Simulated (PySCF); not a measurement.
Working with the constants of HAt

RHF-CCSD(T) constants of HAt, ¹Σ⁺ (singlet), closed shell (basis H cc-pVTZ, At cc-pVTZ-PP with ECP60; scalar-relativistic core potentials; PySCF 2.14; masses 1.0078 and 209.9871 u):

```
ωe           : 2177.3 cm⁻¹
ωexe         : 35.0 cm⁻¹
Be           : 5.8321 cm⁻¹
αe           : 0.138 cm⁻¹
De to H + At : 3.12 eV
```

What force constant and bond length do these constants imply?

Reduced mass μred = 1.0030 u; k = 5.8918×10⁻⁷·μred·ωe² (u, cm⁻¹, mdyn/Å) = 2.80 mdyn/Å; Re = √(16.8576/(μred·Be)) (u, cm⁻¹, Å) = 1.698 Å.

Estimate the centrifugal constant D from the Kratzer relation and find the Dunham coefficient a1.

D = 4Be³/ωe² = 0.000167 cm⁻¹; a1 = −1 − αeωe/(6Be²) = -2.47.

Correlated steps freeze 4 core orbitals. Spin–orbit coupling is left out, which matters for elements this heavy, above all for dissociation energies. Where the molecule has an RHF reference, its open-shell atoms are computed with UHF.
